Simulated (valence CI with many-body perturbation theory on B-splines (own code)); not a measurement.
## Ts XXXVI: E2, M1 decay

Method: configuration interaction combined with many-body perturbation theory (CI+MBPT): four valence electrons over a frozen Dirac-Fock core [Xe] 4f14 5d10, a basis of 7 s, 7 p, 7 d, 7 f, 4 g, 2 h functions for each j, with the one-electron correlation potential Σ1, the two-electron term Σ2, the three-electron term Σ3, Breit, model QED; selected CI, second order for the rest, scaled by the run's own slope (own B-spline code, finite nucleus).

No measured spectrum was set against this ion. As an estimate, large intervals hold to a few tenths of a per cent, small ones and those within an open d or f shell to about a per cent. The start configuration was taken from a lighter ion of the sequence.

Lines 1 to 50 of 120 in falling wavelength, among levels below 532840 cm⁻¹, chosen from the decays that carry over 1 % of a level's rate. Wavelengths and rates use the calculated energies. Electric multipoles are in the length gauge, E1 and E2 with the static RPA response of the core. Weak lines are less certain than strong ones. Lines between different terms over intervals too small for the method are left out, as are lines whose strength nearly cancels.

Levels are named by their leading jj configuration (3d3/2^4 stands for four electrons in 3d with j = 3/2), which in mixed levels can hold well under half, so a name can repeat and another be missing. Letters in brackets count levels of one name in rising energy.

| λ vac (nm) | Upper | Lower | Type | A (s⁻¹) | Branch % |
| --- | --- | --- | --- | --- | --- |
| 3406 | (5f5/2^3 5f7/2) J=8 | (5f5/2^3 5f7/2) J=7 | M1 | 1.95e-01 | 100.0 |
| 2385 | (5f5/2^3 5f7/2) J=7 | (5f5/2^3 5f7/2) J=6 [a] | M1 | 1.04e+00 | 100.0 |
| 804.1 | (5f5/2^3 5f7/2) J=5 [c] | (5f5/2^3 5f7/2) J=4 [c] | M1 | 1.78e+01 | 1.1 |
| 789.1 | (5f5/2^3 5f7/2) J=3 [c] | (5f5/2^3 5f7/2) J=4 [c] | M1 | 2.51e+01 | 2.3 |
| 452.7 | (5f5/2^3 5f7/2) J=6 [a] | (5f5/2^3 5f7/2) J=5 [a] | M1 | 2.20e+02 | 99.1 |
| 451.8 | (5f5/2^4) J=2 | (5f5/2^4) J=4 | E2 | 9.23e-03 | 100.0 |
| 434.8 | (5f5/2^3 5f7/2) J=5 [b] | (5f5/2^3 5f7/2) J=6 [a] | M1 | 3.02e+01 | 1.8 |
| 421.9 | (5f5/2^2 5f7/2^2) J=8 [b] | (5f5/2^2 5f7/2^2) J=7 [a] | M1 | 1.09e+02 | 1.8 |
| 416.7 | (5f5/2^3 5f7/2) J=2 [c] | (5f5/2^3 5f7/2) J=1 [b] | M1 | 2.27e+02 | 9.9 |
| 348.6 | (5f5/2^3 5f7/2) J=4 [b] | (5f5/2^3 5f7/2) J=3 [b] | M1 | 1.99e+02 | 18.8 |
| 313.8 | (5f5/2^3 5f7/2) J=5 [b] | (5f5/2^3 5f7/2) J=4 [a] | M1 | 1.93e+02 | 11.3 |
| 310.8 | (5f5/2^3 5f7/2) J=4 [b] | (5f5/2^3 5f7/2) J=3 [a] | M1 | 2.43e+01 | 2.3 |
| 307.0 | (5f5/2^3 5f7/2) J=4 [c] | (5f5/2^3 5f7/2) J=5 [b] | M1 | 1.11e+02 | 4.6 |
| 305.0 | (5f5/2^3 5f7/2) J=5 [c] | (5f5/2^3 5f7/2) J=4 [b] | M1 | 2.17e+02 | 13.3 |
| 302.8 | (5f5/2^3 5f7/2) J=3 [c] | (5f5/2^3 5f7/2) J=4 [b] | M1 | 3.36e+01 | 3.0 |
| 277.3 | (5f5/2^3 5f7/2) J=6 [b] | (5f5/2^3 5f7/2) J=5 [b] | M1 | 6.60e+01 | 14.1 |
| 246.4 | (5f5/2^2 5f7/2^2) J=6 [b] | (5f5/2^2 5f7/2^2) J=6 [a] | M1 | 1.92e+02 | 1.8 |
| 226.8 | (5f5/2^3 5f7/2) J=4 [b] | (5f5/2^3 5f7/2) J=4 [a] | M1 | 2.69e+01 | 2.5 |
| 222.2 | (5f5/2^3 5f7/2) J=5 [c] | (5f5/2^3 5f7/2) J=5 [b] | M1 | 7.84e+01 | 4.8 |
| 221.8 | (5f5/2^3 5f7/2) J=5 [b] | (5f5/2^3 5f7/2) J=5 [a] | M1 | 1.46e+02 | 8.6 |
| 203.9 | (5f5/2^3 5f7/2) J=4 [c] | (5f5/2^3 5f7/2) J=3 [b] | M1 | 1.33e+03 | 55.5 |
| 202.2 | (5f5/2^4) J=0 | (5f5/2^4) J=2 | E2 | 2.25e+00 | 100.0 |
| 193.4 | (5f5/2^2 5f7/2^2) J=5 [b] | (5f5/2^3 5f7/2) J=6 [b] | M1 | 1.67e+02 | 1.3 |
| 183.7 | (5f5/2^3 5f7/2) J=3 [c] | (5f5/2^3 5f7/2) J=2 [b] | M1 | 1.11e+02 | 10.0 |
| 183.2 | (5f5/2^3 5f7/2) J=2 [c] | (5f5/2^3 5f7/2) J=2 [b] | M1 | 3.28e+02 | 14.3 |
| 182.3 | (5f5/2^3 5f7/2) J=6 [b] | (5f5/2^3 5f7/2) J=7 | M1 | 1.17e+02 | 25.0 |
| 174.5 | (5f5/2^3 5f7/2) J=4 [b] | (5f5/2^3 5f7/2) J=5 [a] | M1 | 4.91e+01 | 4.6 |
| 171.7 | (5f5/2^2 5f7/2^2) J=4 [c] | (5f5/2^3 5f7/2) J=4 [c] | M1 | 1.06e+03 | 4.4 |
| 169.3 | (5f5/2^3 5f7/2) J=6 [b] | (5f5/2^3 5f7/2) J=6 [a] | M1 | 1.55e+01 | 3.3 |
| 167.1 | (5f5/2^2 5f7/2^2) J=3 [b] | (5f5/2^3 5f7/2) J=4 [c] | M1 | 3.95e+02 | 3.3 |
| 162.0 | (5f5/2^3 5f7/2) J=3 [c] | (5f5/2^3 5f7/2) J=3 [b] | M1 | 3.24e+02 | 29.1 |
| 161.7 | (5f5/2^3 5f7/2) J=2 [c] | (5f5/2^3 5f7/2) J=3 [b] | M1 | 3.09e+01 | 1.3 |
| 155.4 | (5f5/2^3 5f7/2) J=3 [c] | (5f5/2^3 5f7/2) J=2 [a] | M1 | 4.14e+02 | 37.1 |
| 155.2 | (5f5/2^3 5f7/2) J=4 [c] | (5f5/2^3 5f7/2) J=4 [a] | M1 | 3.81e+02 | 15.9 |
| 155.1 | (5f5/2^3 5f7/2) J=2 [c] | (5f5/2^3 5f7/2) J=2 [a] | M1 | 2.07e+02 | 9.0 |
| 153.4 | (5f5/2^3 5f7/2) J=3 [c] | (5f5/2^3 5f7/2) J=3 [a] | M1 | 3.87e+01 | 3.5 |
| 153.4 | (5f5/2^2 5f7/2^2) J=0 [a] | (5f5/2^3 5f7/2) J=1 [b] | M1 | 1.23e+03 | 16.8 |
| 153.0 | (5f5/2^3 5f7/2) J=2 [c] | (5f5/2^3 5f7/2) J=3 [a] | M1 | 1.36e+02 | 5.9 |
| 147.0 | (5f5/2^3 5f7/2) J=5 [c] | (5f5/2^3 5f7/2) J=6 [a] | M1 | 7.04e+01 | 4.3 |
| 144.8 | (5f5/2^2 5f7/2^2) J=5 [a] | (5f5/2^3 5f7/2) J=5 [b] | M1 | 3.19e+03 | 12.3 |
| 141.0 | (5f5/2^2 5f7/2^2) J=4 [b] | (5f5/2^3 5f7/2) J=4 [b] | M1 | 1.35e+03 | 7.4 |
| 139.9 | (5f5/2^2 5f7/2^2) J=6 [a] | (5f5/2^3 5f7/2) J=6 [a] | M1 | 2.84e+03 | 8.3 |
| 134.2 | (5f5/2^3 5f7/2) J=1 [b] | (5f5/2^4) J=0 | M1 | 1.07e+04 | 91.7 |
| 133.5 | (5f5/2^3 5f7/2) J=1 [a] | (5f5/2^4) J=2 | M1 | 8.29e+03 | 100.0 |
| 130.1 | (5f5/2^3 5f7/2) J=5 [c] | (5f5/2^3 5f7/2) J=4 [a] | M1 | 2.81e+02 | 17.2 |
| 129.7 | (5f5/2^3 5f7/2) J=3 [c] | (5f5/2^3 5f7/2) J=4 [a] | M1 | 3.77e+01 | 3.4 |
| 128.8 | (5f5/2^3 5f7/2) J=4 [c] | (5f5/2^3 5f7/2) J=5 [a] | M1 | 3.46e+01 | 1.4 |
| 127.2 | (5f5/2^2 5f7/2^2) J=4 [c] | (5f5/2^3 5f7/2) J=4 [b] | M1 | 4.59e+02 | 1.9 |
| 125.8 | (5f5/2^2 5f7/2^2) J=7 [a] | (5f5/2^3 5f7/2) J=7 | M1 | 6.70e+03 | 37.3 |
| 125.7 | (5f5/2^3 5f7/2) J=5 [a] | (5f5/2^4) J=4 | M1 | 1.82e+04 | 100.0 |

Cost: the calculation behind this needed 3.9 min of wall time on one thread of Intel Xeon at 2.3 GHz. The host was shared, so the time is rough.
